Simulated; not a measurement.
Ideal-gas functions of `[CH3][GeH]([OH])[Cl]` at 500 K and 1 bar, from a frequency run at PBE0-D4/def2-TZVP.

Molar mass 141.11 g/mol, point group C1 (symmetry number 1), electronic degeneracy 1, moments of inertia 99.666, 178.941, 238.298 u Å². Harmonic wavenumbers (cm⁻¹, unscaled): 125, 144, 167, 209, 233, 412, 617, 664, 694, 728, 815, 851, 932, 1266, 1446, 1450, 2194, 3066, 3162, 3164, 3893.

Use S(trans) = R[1.5 ln M + 2.5 ln T − 1.1517]; rotational temperatures θ = 24.2544 K / I; S(rot) = R[ln(√π/σ · √(T³/θAθBθC)) + 1.5]; for each mode x = 1.438777 ν̃/T, S = R[x/(eˣ − 1) − ln(1 − e⁻ˣ)] and H = RT x/(eˣ − 1); 1 cm⁻¹ = 0.0119627 kJ/mol; R = 8.31446 J/(mol·K).

Task: By hand: the entropy, in J/(mol·K).

Result: Translation 181.3. Rotation: θ = 0.2434, 0.1355, 0.1018 K, giving 118.4. Vibration, mode by mode: 16.86, 15.70, 14.49, 12.67, 11.79, 7.37, 4.55, 4.09, 3.82, 3.54, 2.90, 2.68, 2.23, 1.03, 0.68, 0.67, 0.11, 0.01, 0.01, 0.01, 0.00, in all 105.2. Electronic 0.0. Sum 404.9 J/(mol·K).

Task: By hand: H − E and G − E in kJ/mol, counted from the electronic energy.

Result: Zero-point energy ½ × 26232 × 0.0119627 = 156.9; thermal vibration 27.4; translation, rotation and pV give 4 RT = 16.6. H − E = 200.9 kJ/mol, and G − E = 200.9 − 500 × 404.9/1000 = -1.6 kJ/mol.

Vibration gives 26 % of the entropy, 32.6 J/(mol·K) of it from the modes under 150 cm⁻¹: soft modes count most, and the harmonic formula is weakest for them. The sum counts one conformer and one mirror image; others add a mixing term.

Wall times of runs on this molecule (9 atoms): PBE0-D4/def2-TZVP relaxation, 22 s; PBE0-D4/def2-TZVP vibrational analysis, 1.8 min. They ran on 4 threads of Arm Neoverse V2. The hosts were shared with other jobs. The program was a development build.
